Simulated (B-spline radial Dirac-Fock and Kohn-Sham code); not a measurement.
Magnetic form factor of the 5f shell of Cm

System: the free curium atom, configuration 1s2 2s2 2p6 3s2 3p6 3d10 4s2 4p6 4d10 4f14 5s2 5p6 5d10 5f9 6s2 6p6 6d1 (an excited configuration).

The run's input, task.json:

```json
{"items": [{
  "Z": 96,
  "q": 0,
  "cfg": [[1, 0, 2], [2, 0, 2], [2, 1, 6], [3, 0, 2], [3, 1, 6], [3, 2, 10], [4, 0, 2], [4, 1, 6], [4, 2, 10], [4, 3, 14], [5, 0, 2], [5, 1, 6], [5, 2, 10], [5, 3, 9], [6, 0, 2], [6, 1, 6], [6, 2, 1]],
  "A": 247,
  "rrms": 5.8153,
  "do": ["scatter"],
  "s": [0.0, 0.05, 0.1, 0.15, 0.2, 0.25, 0.3, 0.35, 0.4, 0.45, 0.5, 0.6, 0.7, 0.8, 0.9, 1.0, 1.1, 1.2, 1.4, 1.6, 1.8, 2.0, 2.5, 3.0, 3.5, 4.0, 5.0, 6.0],
  "pz": [0, 0.1, 0.14, 0.2, 0.29, 0.41, 0.59, 0.84, 1.2, 1.7, 2.4, 3.5, 4.9, 7.0, 10.0, 14.0, 20.0, 29.0, 41.0, 59.0, 84.0],
  "hv_scatter": [1000, 2000, 5000, 30000, 50000, 100000, 500000, 1000000]
}]}
```

Launch: `python xray_run.py task.json out`

Level of theory: Dirac-Fock orbitals of the configuration average with a finite nucleus; a radial B-spline solver. ⟨j_K⟩ is the integral of the 5f radial density with the spherical Bessel function j_K(4πsr), s = sin θ/λ.

```
s (Å⁻¹)     ⟨j0⟩     ⟨j2⟩    ⟨j4⟩    ⟨j6⟩
      0   1.0000   0.0000  0.0000  0.0000
   0.05   0.9567   0.0170  0.0002  0.0000
    0.1   0.8447   0.0583  0.0027  0.0001
   0.15   0.6991   0.1059  0.0094  0.0010
    0.2   0.5486   0.1473  0.0202  0.0030
   0.25   0.4101   0.1769  0.0336  0.0063
    0.3   0.2915   0.1937  0.0478  0.0108
   0.35   0.1955   0.1986  0.0615  0.0163
    0.4   0.1213   0.1939  0.0737  0.0223
   0.45   0.0666   0.1820  0.0836  0.0285
    0.5   0.0283   0.1652  0.0910  0.0347
    0.6  -0.0114   0.1250  0.0978  0.0459
    0.7  -0.0202   0.0851  0.0952  0.0542
    0.8  -0.0141   0.0518  0.0859  0.0590
    0.9  -0.0033   0.0272  0.0728  0.0602
      1   0.0072   0.0109  0.0584  0.0584
    1.1   0.0150   0.0014  0.0444  0.0543
    1.2   0.0196  -0.0029  0.0320  0.0486
    1.4   0.0209  -0.0026  0.0135  0.0352
    1.6   0.0163   0.0021  0.0033  0.0226
```

Radial moments of the shell: ⟨r²⟩ = 2.448, ⟨r⁴⟩ = 18.87, ⟨r⁶⟩ = 424.1 in powers of bohr.

Values without a named source are computed, but for edge energies of neutral atoms, which are taken from tables.
